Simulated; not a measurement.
Reactions of CH5CdN (`[CH3][Cd][NH2]`).

Isolated molecules relaxed with PBE0-D4/def2-TZVP; ΔE leaves out vibrations. CCSD(T)/CBS adds triple-zeta CCSD(T) − MP2 to the extrapolated MP2 energy (def2 sets, frozen cores). This one scheme is used for every species, atoms too. No spin–orbit coupling; open shells (•) take unrestricted orbitals. Spin–orbit coupling would lower the free atoms: a little for C. Elements past krypton have def2 core potentials. For Br, Cd outer-core shells are correlated without core-valence functions, so the limit isn't a true one: a few kJ/mol of doubt a bond, and 10 to 20 or more in all where bonds break to atoms. Scalar relativity is left out up to krypton. Each species was taken in one conformer, which may not be the lowest.

Order these by ΔE at CCSD(T)/CBS, lowest first. (Estimate.)
A. `[CH3][Cd][NH2]` + HBr → `[NH2][Cd][Br]` + CH₄
B. `[CH3][Cd][NH2]` + CH₃OH → `C[O][Cd][NH2]` + CH₄
C. `[CH3][Cd][NH2]` → C• + Cd (atom) + 5 H• + N•

A (-1.77 eV), B (-0.21 eV), C (+24.89 eV).

Largest T1 diagnostic: 0.016, for `C[O][Cd][NH2]`.

Wall-clock times of runs on species here (2 to 9 atoms): PBE0-D4/def2-TZVP relaxation (6 runs), 0.85 to 52 s each; PBE0-D4/def2-TZVP vibrational analysis (6 runs), 1.7 to 81 s each. They ran on 2 to 4 threads of various AMD EPYC and Arm Neoverse processors (where recorded). Some hosts were shared with other jobs. The program was a development build.
